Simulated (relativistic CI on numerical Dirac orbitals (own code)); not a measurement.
One change at a time: Sg XCVII

Base calculation: Dirac-Coulomb-Breit CI, orbitals from a KLI potential per configuration, a model potential for QED, unscaled Slater integrals.

Configuration list (outside the closed core 1s2): 2s2 2p6, 2s2 2p5 3s, 2s2 2p5 3p, 2s2 2p5 3d, 2s 2p6 3s, 2s 2p6 3p, 2s2 2p5 4s, 2s2 2p5 4p, 2s 2p6 3d, 2s2 2p5 4d, 2s2 2p4 3s2, 2s2 2p5 4f, 2s2 2p4 3s 3p, 2s2 2p4 3s 3d, 2s2 2p4 3p2, 2s2 2p4 3p 3d. Levels of other configurations are missing.

Variants: (1) one mean potential for all configurations. Shifts of the energy above 2s2 2p6 1S_0, in eV, for the lowest level and the first level of each name with at least 55 % of one term (blank where a level changes its place among those of its configuration and J or its character, or is not in the variant):

```csv
Level,Base,Δ(1)
2s2 2p6 1S_0,0.0,0.0
2s2 2p5 3s 3P°_2,16655.7,-5.0
2s2 2p5 3s 1P°_1,16670.9,-5.0
2s2 2p5 3p 3D_3,19215.2,-4.7
2s2 2p5 3p 1P_1,19217.4,-4.7
2s2 2p5 3p 3P_2,19238.8,-4.7
2s2 2p5 3p 1S_0,19337.3,-3.0
2s2 2p5 3d 3P°_0,19469.4,-5.4
2s2 2p5 3d 3P°_1,19482.4,-5.4
2s2 2p5 3d 3F°_4,19920.3,-5.4
2s2 2p5 3d 3D°_3,19949.4,-5.4
2s2 2p5 3d 1P°_1,19989.9,-5.3
2s2 2p5 3s 3P°_0,24767.0,-4.2
2s2 2p5 3s 3P°_1,24768.7,-4.2
```

At this charge energies of transitions that change n are usually good to better than 1 %, and those within a shell (Δn = 0) to a few per cent.

Ionisation energy from the two ground configurations alone: base 34474.4 eV. The NIST ASD value (theoretical) is 34500 eV.

LS names give the leading component of a level, which can be under half, so a name can repeat, a term be missing and a line seem to break the LS rules.

Run times: of two timed runs behind this, the shorter took 1.8 s of wall time and the longer 2 s, on one thread (processor not recorded).
